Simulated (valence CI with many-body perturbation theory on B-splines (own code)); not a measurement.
## Sensitivity of CI+MBPT for Rn45+

Calculated by relativistic CI+MBPT: five valence electrons over a frozen Dirac-Fock core [Kr], a basis of 6 s, 6 p, 5 d, 5 f, 1 g functions for each j, with the one-electron correlation potential Σ1, the two-electron term Σ2, the three-electron term Σ3, Breit, model QED; selected CI, second order for the rest, scaled by the run's own slope (own B-spline code, finite nucleus).

The last digits are not significant, and no measured levels were compared; by estimate large intervals hold to a few tenths of a per cent, small ones and those within an open d or f shell to about a per cent. Only levels of the ground parity were solved; by the run's estimate the other parity begins above the list, which can be wrong where configurations are misplaced.

The reference run has the lowest level (4d3/2^4 4d5/2) J=5/2 and an ionisation energy of 2358.67 eV. Its largest variational space holds 9999 state functions.

Levels are named by their leading jj configuration (3d3/2^4 stands for four electrons in 3d with j = 3/2), which in mixed levels can hold well under half, so a name can repeat and another be missing. Letters in brackets count levels of one name in rising energy.

Changed runs:
A. highest l in the core sums 6 → 5
B. correlating orbitals by l 3 3 3 3 1 → 4 4 0 0 0; scale of Σ1 1 → 0; scale of Σ2 1 → 0; three-electron term on → off
C. screening of Σ1 on → off
D. size limit of the variational space 10000 → 100; second order for the rest on → off (bad on purpose)

Excitation energies of the reference run in cm⁻¹, and shifts in cm⁻¹:

```csv
Level,Reference,A,B,C,D
(4d3/2^3 4d5/2^2) J=5/2 [a],270619,+4.6,-4947,+300,-970
(4d3/2^3 4d5/2^2) J=7/2 [a],315937,+8.5,-405,+296,+149
(4d3/2^3 4d5/2^2) J=3/2 [a],322073,+7.9,-1534,+295,+207
(4d3/2^3 4d5/2^2) J=11/2,325640,+20,+1116,+298,+123
(4d3/2^3 4d5/2^2) J=9/2,343559,+10,+1996,+299,+666
(4d3/2^3 4d5/2^2) J=5/2 [b],357053,+6.9,+1829,+300,+1087
(4d3/2^3 4d5/2^2) J=1/2,370884,+4.6,+1358,+306,-726
(4d3/2^3 4d5/2^2) J=7/2 [b],373249,+8.5,+4168,+297,+1310
(4d3/2^3 4d5/2^2) J=3/2 [b],440293,+13,+2416,+303,+2562
(4d3/2^2 4d5/2^3) J=5/2 [a],582313,+18,-6863,+589,-856
(4d3/2^2 4d5/2^3) J=7/2 [a],616853,+17,-3028,+595,-152
(4d3/2^2 4d5/2^3) J=11/2,622840,+30,-1702,+597,-245
Ionisation energy (eV),2358.67,+0.06,-6.82,+0.16,-0.74
```

Cost: 5 timed runs behind this took 34 to 63 s of wall time each (median 60 s), on one thread of Arm Neoverse V1. The hosts were shared with other jobs.
